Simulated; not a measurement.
Reactions of C₂H₈GeO₂Si, SMILES `O[SiH2]C=[CH][GeH2][OH]`.

Gas-phase electronic energies from the program, PBE0-D4/def2-TZVP geometries. CCSD(T)/CBS adds triple-zeta CCSD(T) − MP2 to the extrapolated MP2 energy (def2 sets, frozen cores). This one scheme is used for every species, atoms too. Double bonds are as drawn, so ΔE can hold a change between cis and trans. Functionals use def2-TZVPP. B3LYP here is the variant with VWN-RPA as its local correlation; programs differ in this. Open shells (•) are unrestricted, without spin–orbit coupling. Spin–orbit coupling would lower the free atoms: a little for C, O, Si; clearly for Ge. def2 core potentials past Kr. Bonds to Br, Ge, Sn are less sure, by a few kJ/mol each and by 10 to 20 or more in all where they break to atoms, as the def2 sets lack core-valence functions. Scalar relativity is left out up to krypton. Each species was taken in one conformer, which may not be the lowest.

```json
{"reaction": "`O[SiH2]/C=[CH]\\[GeH2][OH]` → 2 C• + Ge• + 8 H• + 2 O• + Si•", "B3LYP-D4 (kJ/mol)": "5066", "B2PLYP (kJ/mol)": "5023", "MP2/CBS(def2) (kJ/mol)": "5187", "CCSD(T)/CBS(def2) (kJ/mol)": "5109"}
{"reaction": "`O[SiH2]/C=[CH]\\[GeH2][OH]` + H₂ → `C=[CH][GeH2][OH]` + `O[SiH3]`", "B3LYP-D4 (kJ/mol)": "-11", "B2PLYP (kJ/mol)": "-22", "MP2/CBS(def2) (kJ/mol)": "-6", "CCSD(T)/CBS(def2) (kJ/mol)": "-12"}
{"reaction": "`O[SiH2]/C=[CH]\\[GeH2][OH]` + `N[SiH](O)O` → `[OH][GeH2][NH][SiH](O)O` + `C=C[SiH2]O`", "B3LYP-D4 (kJ/mol)": "-47", "B2PLYP (kJ/mol)": "-49", "MP2/CBS(def2) (kJ/mol)": "-47", "CCSD(T)/CBS(def2) (kJ/mol)": "-47"}
{"reaction": "`O[SiH2]/C=[CH]\\[GeH2][OH]` + `[SiH3][SnH3]` → `O[SiH2][SnH2][SiH3]` + `C=[CH][GeH2][OH]`", "B3LYP-D4 (kJ/mol)": "-15", "B2PLYP (kJ/mol)": "-17", "MP2/CBS(def2) (kJ/mol)": "-19", "CCSD(T)/CBS(def2) (kJ/mol)": "-18"}
{"reaction": "`O[SiH2]/C=[CH]\\[GeH2][OH]` + HBr → `[OH][GeH2][Br]` + `C=C[SiH2]O`", "B3LYP-D4 (kJ/mol)": "-100", "B2PLYP (kJ/mol)": "-105", "MP2/CBS(def2) (kJ/mol)": "-97", "CCSD(T)/CBS(def2) (kJ/mol)": "-95"}
{"reaction": "`O[SiH2]/C=[CH]\\[GeH2][OH]` + `CS[SiH3]` → `C[S][GeH2][OH]` + `O[SiH2]/C=C/[SiH3]`", "B3LYP-D4 (kJ/mol)": "-5", "B2PLYP (kJ/mol)": "-7", "MP2/CBS(def2) (kJ/mol)": "-1", "CCSD(T)/CBS(def2) (kJ/mol)": "-2"}
{"reaction": "`O[SiH2]/C=[CH]\\[GeH2][OH]` + `N[Si](O)(O)O` → `O[SiH2]N[Si](O)(O)O` + `C=[CH][GeH2][OH]`", "B3LYP-D4 (kJ/mol)": "-76", "B2PLYP (kJ/mol)": "-79", "MP2/CBS(def2) (kJ/mol)": "-77", "CCSD(T)/CBS(def2) (kJ/mol)": "-77"}
{"reaction": "`O[SiH2]/C=[CH]\\[GeH2][OH]` + H₂ → `C=C[SiH2]O` + `[OH][GeH3]`", "B3LYP-D4 (kJ/mol)": "-25", "B2PLYP (kJ/mol)": "-33", "MP2/CBS(def2) (kJ/mol)": "-15", "CCSD(T)/CBS(def2) (kJ/mol)": "-21"}
{"reaction": "`O[SiH2]/C=[CH]\\[GeH2][OH]` + `OBF` → `O[SiH2]OBF` + `C=[CH][GeH2][OH]`", "B3LYP-D4 (kJ/mol)": "-101", "B2PLYP (kJ/mol)": "-109", "MP2/CBS(def2) (kJ/mol)": "-102", "CCSD(T)/CBS(def2) (kJ/mol)": "-102"}
{"reaction": "`O[SiH2]/C=[CH]\\[GeH2][OH]` + `C=C` → `C=[CH][GeH2][OH]` + `C=C[SiH2]O`", "B3LYP-D4 (kJ/mol)": "2", "B2PLYP (kJ/mol)": "-2", "MP2/CBS(def2) (kJ/mol)": "1", "CCSD(T)/CBS(def2) (kJ/mol)": "1"}
```

Largest T1 diagnostic: 0.013, for `[SiH3][SnH3]`.

Wall-clock times of runs on species here (2 to 14 atoms): PBE0-D4/def2-TZVPP single point (20 runs), 0.05 to 12 s each on 2 to 4 threads, plus one NVIDIA H100 GPU for 3 of the runs; B3LYP-D4/def2-TZVPP single point (20 runs), 0.1 to 11 s each on 2 to 4 threads, plus one NVIDIA H100 GPU for 3 of the runs; CCSD(T)/def2-TZVPP single point (20 runs), 0.1 s to 4.3 min each on 2 to 4 threads, plus one NVIDIA H100 GPU for 4 of the runs; PBE0-D4/def2-TZVP relaxation (20 runs), 0.15 s to 5.6 min each on 2 to 4 threads, plus one NVIDIA H100 GPU for 3 of the runs; PBE0-D4/def2-TZVP vibrational analysis (14 runs), 0.15 s to 4 min each on 2 to 4 threads. They ran on various AMD EPYC, Arm Neoverse and Intel Xeon processors (where recorded). Some hosts and some GPUs were shared, and the program was a development build.
